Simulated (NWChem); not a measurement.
```csv
,SMILES,formula,geometry optimised at
A,FC(F)(C(F)(C(F)(F)F)F)F,C3F8,PBE-D3(BJ)/def2-SVP
B,O=C=N[Si@@H](O)Cl,CH2ClNO2Si,B3LYP/6-31G* (spherical d)
C,[Si](F)(F)(N)N,SiN2H4F2,B3LYP/6-31G* (spherical d)
D,C1[SiH2]O[SiH2]1,CH6OSi2,PBE0/def2-SVP
```

### Question
Rank by dipole moment, lowest first, as NWChem gives it at TPSS/aug-cc-pVDZ. Flexible species stand in one conformer each, which need not be the lowest.

### Answer
A (0.11 D), B (1.33 D), D (1.66 D), C (2.33 D)
